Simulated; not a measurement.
A set of 12 reactions (group exchange), with CCSD(T)/CBS values in kJ/mol:

| reaction | ΔE |
| --- | --- |
| `[CH3][InH][CH2]F` + `F/C=C/C(F)(F)F` → `[CH3][InH]/[CH]=C\F` + `FCC(F)(F)F` | -43.3 |
| `[GaH2][NH]B1CS1` + `N#C[SiH3]` → `N#C[SiH2][GaH2]` + `NB1CS1` | 41.4 |
| `C=C(F)C=C(F)F` + `F/C=C/F` → `F/C=C(/F)C=C(F)F` + `C=CF` | -2.1 |
| `B[SiH](C)[SiH3]` + `N#COCO` → `B[SiH](C)CO` + `N#CO[SiH3]` | -107.5 |
| `OC[Te][GeH3]` + `C=COCC` → `C[Te][GeH3]` + `C=COCCO` | -11.6 |
| `C=CCCCCC` + `CCCCCO` → `CCCCCCCCCCO` + `C=C` | 11.9 |
| `C[CH2][AlH][SiH3]` + `N#C/C=C/F` → `C[CH2][Al]([F])[SiH3]` + `C=CC#N` | -280.5 |
| `N=C(O)C[SiH2]Cl` + `[SiH3][GeH3]` → `Cl[SiH2][SiH2][GeH3]` + `CC(=N)O` | -5.3 |
| `B[SiH2][CH2][InH2]` + `COC` → `B[SiH2]COC` + `[CH3][InH2]` | 33.6 |
| `[NH2][Ge]1([OH])[CH2][O]1` + `CC(C)CF` → `[OH][Ge]1([F])[CH2][O]1` + `CC(C)CN` | -33.7 |
| `[NH2][InH2]` + `CCF` → `C[CH](F)[InH2]` + NH₃ | 68.4 |
| `OB(O)S` + `COC(=O)OC` → `COB(O)S` + `COC(=O)O` | 3.0 |

Isolated molecules relaxed with PBE0-D4/def2-TZVP; ΔE leaves out vibrations. CBS: MP2 limit from def2 TZ/QZ plus the TZ coupled-cluster correction, frozen cores. This one scheme is used for every species. Double bonds are as drawn, so ΔE can hold a change between cis and trans. DFT in def2-TZVPP. def2 core potentials past Kr. For Ga, Ge, In, Te outer-core shells are correlated without core-valence functions, which leaves a few kJ/mol of doubt a bond. Scalar relativity is left out up to krypton. Each species was taken in one conformer, which may not be the lowest.

(1) Give the mean, mean absolute and largest difference (level minus CCSD(T)/CBS, kJ/mol) for: PBE-D4, r2SCAN-D4, ωB97X-V, PBE, r2SCAN, PBE0, HF/def2-TZVPP, MP2/def2-TZVPP, SCS-MP2/def2-TZVPP, CCSD/def2-TZVPP, HF/def2-QZVPP, SCS-MP2/def2-QZVPP, MP2/CBS(def2), CCSD/CBS(def2). (An estimate is asked.)

The largest T1 diagnostic in the set is 0.016, for `[NH2][InH2]` (customary mark 0.02).

CCSD(T)/CBS is a level of theory with its own doubt, and the functionals carry their triple-zeta basis error, so these figures describe this set and don't rank the functionals.

## Answers

(1) The calculation gave: 
```json
{"level": "PBE-D4", "mean": "2.9", "mean absolute": "11.7", "largest": "32.0"}
{"level": "r2SCAN-D4", "mean": "2.3", "mean absolute": "6.1", "largest": "17.7"}
{"level": "ωB97X-V", "mean": "1.0", "mean absolute": "4.4", "largest": "17.9"}
{"level": "PBE", "mean": "3.2", "mean absolute": "12.2", "largest": "32.6"}
{"level": "r2SCAN", "mean": "2.6", "mean absolute": "6.4", "largest": "17.8"}
{"level": "PBE0", "mean": "2.1", "mean absolute": "8.9", "largest": "23.7"}
{"level": "HF/def2-TZVPP", "mean": "0.6", "mean absolute": "7.1", "largest": "-16.2"}
{"level": "MP2/def2-TZVPP", "mean": "-0.1", "mean absolute": "3.5", "largest": "8.8"}
{"level": "SCS-MP2/def2-TZVPP", "mean": "0.3", "mean absolute": "3.8", "largest": "9.7"}
{"level": "CCSD/def2-TZVPP", "mean": "-0.1", "mean absolute": "2.0", "largest": "-6.6"}
{"level": "HF/def2-QZVPP", "mean": "0.2", "mean absolute": "7.0", "largest": "-16.1"}
{"level": "SCS-MP2/def2-QZVPP", "mean": "-0.2", "mean absolute": "4.0", "largest": "-11.4"}
{"level": "MP2/CBS(def2)", "mean": "-0.6", "mean absolute": "4.2", "largest": "-11.2"}
{"level": "CCSD/CBS(def2)", "mean": "-0.5", "mean absolute": "1.3", "largest": "-4.2"}
```

Wall times of runs on species here (4 to 33 atoms): PBE-D4/def2-TZVPP single point (48 runs), 0.55 to 11 s each on 2 to 10 threads, plus one NVIDIA H100 GPU for 5 of the runs; r2SCAN-D4/def2-TZVPP single point (48 runs), 0.95 to 14 s each on 2 to 10 threads, plus one NVIDIA H100 GPU for 5 of the runs; wB97X-V/def2-TZVPP single point (48 runs), 1.4 to 14 s each on 2 to 10 threads, plus one NVIDIA H100 GPU for 5 of the runs; CCSD(T)/def2-QZVPP single point (4 runs), 7 to 58 s each on 2 to 4 threads, plus one NVIDIA H100 GPU for 2 of the runs; PBE0-D4/def2-TZVP relaxation (48 runs), 2.4 s to 2.7 min each on 2 to 10 threads, plus one NVIDIA H100 GPU for 8 of the runs; PBE0-D4/def2-TZVP vibrational analysis (35 runs), 7.5 s to 4.1 min each on 2 to 8 threads, plus one NVIDIA H100 GPU for 2 of the runs. They ran on various AMD EPYC, Arm Neoverse and Intel Xeon processors (where recorded). Some hosts and some GPUs were shared with other jobs. The program was a development build.
